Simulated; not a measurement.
Fractional charge and spin in the 6p shell of astatine: the spin-up occupation runs from 2 to 3 and the spin-down occupation from 0 to 1; the fullest corner is At+, [Hg] 6p(up 3, down 1). Method: scalar-relativistic Kohn-Sham, PBE, spin-polarised, spherical densities, finite nucleus; Fermi nuclear charge, rms radius of each element as measured or else 0.836 A^(1/3) + 0.57 fm; computed with a radial shooting solver on a logarithmic mesh with Libxc functionals. Energy (eV) above the fullest corner. The planes named below are the two flat planes that join the four corners, with an edge along up + down = one added electron.

| down \ up | 2 | 2.25 | 2.5 | 2.75 | 3 |
|---|---|---|---|---|---|
| 0 | 46.118 | 38.138 | 30.732 | 23.892 | 17.614 |
| 0.25 | 38.573 | 31.205 | 24.402 | 18.155 | 12.459 |
| 0.5 | 31.575 | 24.810 | 18.599 | 12.935 | 7.810 |
| 0.75 | 25.116 | 18.944 | 13.317 | 8.225 | 3.660 |
| 1 | 19.191 | 13.602 | 8.547 | 4.016 | 0.000 |

Corners above the fullest one (they belong to At2+ and the next ion): (up 3, down 0) 17.614 eV, (up 2, down 1) 19.191 eV, (up 2, down 0) 46.118 eV. With half an added electron in each spin the energy lies 0.197 eV from the planes, and with half an added electron in spin up alone -1.134 eV. The planes are only a guide here: the flat-plane condition holds for ground states with one frontier orbital, while this shell is degenerate and averaged over m.

Cost: 25 timed runs behind this needed 0.38 to 0.39 s of wall time each (median 0.39 s), on one thread (processor not recorded).
